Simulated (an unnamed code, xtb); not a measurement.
## Ranking isomers of C2H5BF+

3 gas-phase structures of C2H5BF+, found in a search over its isomers (lower ones may exist). Each was relaxed with GFN2-xTB:

A. a singlet given by its coordinates
B. `C[CH+]BF`, a singlet
C. `CC[B+]F`, a singlet

A (Å):

```yaml
atoms:
  - { symbol: C, position_ang: [0.0758, -1.6824, 1.1583] }
  - { symbol: C, position_ang: [-0.0732, -0.8415, 0.0795] }
  - { symbol: B, position_ang: [1.4742, -0.1374, -0.0805] }
  - { symbol: F, position_ang: [2.0707, 0.2977, 0.9488] }
  - { symbol: H, position_ang: [0.1583, -1.3080, 2.1727] }
  - { symbol: H, position_ang: [0.1497, -2.7566, 1.0340] }
  - { symbol: H, position_ang: [-0.3639, -1.2851, -0.8690] }
  - { symbol: H, position_ang: [-0.5199, 0.1455, 0.2775] }
  - { symbol: H, position_ang: [1.8634, -0.0320, -1.1746] }
```

Close contacts (Å): C1–C2 1.38, C2–B3 1.71, B3–F4 1.27, C1–H5 1.08, C1–H6 1.08, C2–H7 1.09, C2–H8 1.10, B3–H9 1.17.

Q: Make a reasoned guess at their ranking by r2SCAN-D4/def2-SVP single-point energy.

A: Calculated order at r2SCAN-D4/def2-SVP: C (0.0), A (82.6), B (126.0) kJ/mol.

Energies above the lowest of each column, in kJ/mol; the last columns are at PBE0-D3(BJ)/pcseg-1 geometries and were run for some of them only (a dash: not run or not comparable):

```json
{"structure": "C", "GFN2-xTB": "0.0", "HF/STO-3G": "0.0", "r2SCAN-D4/def2-SVP": "0.0", "PBE0-D3(BJ)/pcseg-1": "0.0", "CCSD(T)/def2-TZVP": "0.0"}
{"structure": "A", "GFN2-xTB": "46.5", "HF/STO-3G": "158.2", "r2SCAN-D4/def2-SVP": "82.6", "PBE0-D3(BJ)/pcseg-1": "87.2", "CCSD(T)/def2-TZVP": "81.1"}
{"structure": "B", "GFN2-xTB": "69.6", "HF/STO-3G": "165.1", "r2SCAN-D4/def2-SVP": "126.0", "PBE0-D3(BJ)/pcseg-1": "–", "CCSD(T)/def2-TZVP": "–"}
```

Every level run on C puts it lowest or level with the lowest. Flexible structures stand in one conformer each, not always the lowest. Frequencies (PBE0-D3(BJ)/pcseg-1) were run for A, C alone.

Programs: unnamed code, xtb 6.7.1.

Wall time of the runs with 9 atoms in the input: unnamed code (12 runs), 0.1 to 65 s each. They ran on 2 threads of Intel Xeon at 2.7 GHz. Each time covers all that its run computed. The hosts were shared, and the unnamed code was a development build.
